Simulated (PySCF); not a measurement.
Two-component Hartree-Fock for Bk⁵²⁺ (berkelium, charge +52)

Start: [Kr] 4d9; 4d3/2 filled at m_j = -1/2, +1/2, +3/2; 4d5/2 filled at m_j = -5/2, -3/2, -1/2, +1/2, +3/2, +5/2. Calculated with PySCF 2.14 in an even-tempered Gaussian basis (16 s from 8 bohr⁻², ratio 2.8; 14 p from 10 bohr⁻², ratio 2.8; 9 d from 10 bohr⁻², ratio 2.8; 3 f from 45 bohr⁻², ratio 3): generalised Hartree-Fock with the X2C-1e Hamiltonian and a Gaussian nucleus; one run each with spin-orbit coupling (SO) screened by Boettger's factors, then bare. This is a chosen level, not necessarily the ground level.

```
spinor shell  electrons  ε, screened SO (eV)  ε, bare SO (eV)  weight of nominal j (bare SO)  rms radius, bare SO (bohr)
       1s1/2          2            -134940.5        -134934.7                          1.000                      0.0141
       2s1/2          2             -28045.7         -28043.9                          1.000                      0.0571
       2p1/2          2             -27161.0         -27270.0                          1.000                      0.0473
       2p3/2          4             -22170.6         -22145.7                          1.000                      0.0578
       3s1/2          2              -9188.9          -9188.4                          1.000                       0.145
       3p1/2          2              -8790.4          -8815.8                          1.000                       0.137
       3p3/2          4              -7588.6          -7582.4                          1.000                       0.157
       3d3/2          4              -6984.2          -7001.6                          1.000                       0.135
       3d5/2          6              -6749.4          -6738.9                          1.000                       0.140
       4s1/2          2              -4071.2          -4071.0                          1.000                       0.300
       4p1/2          2              -3888.3          -3896.5                          1.000                       0.295
       4p3/2          4              -3501.3          -3499.3                          1.000                       0.333
       4d3/2          3              -3234.5          -3240.1                          1.000                       0.313
       4d5/2          6              -3159.0          -3155.6                          1.000                       0.323
```

```
   quantity   screened SO       bare SO
E (hartree)  -30239.31859  -30245.64692
        M_J           3/2           3/2
       ⟨J²⟩         3.750         3.750
       ⟨L²⟩         6.301         6.319
       ⟨S²⟩         1.051         1.068
```

Each row is a mean over spinors that exchange with the open shell spreads, by up to 18.387 eV (4p1/2).

Breit and QED terms are absent; they matter most for the inner s and p1/2 levels.

Densities and radii are taken from the X2C orbitals without a picture-change correction, which distorts them close to the nucleus.
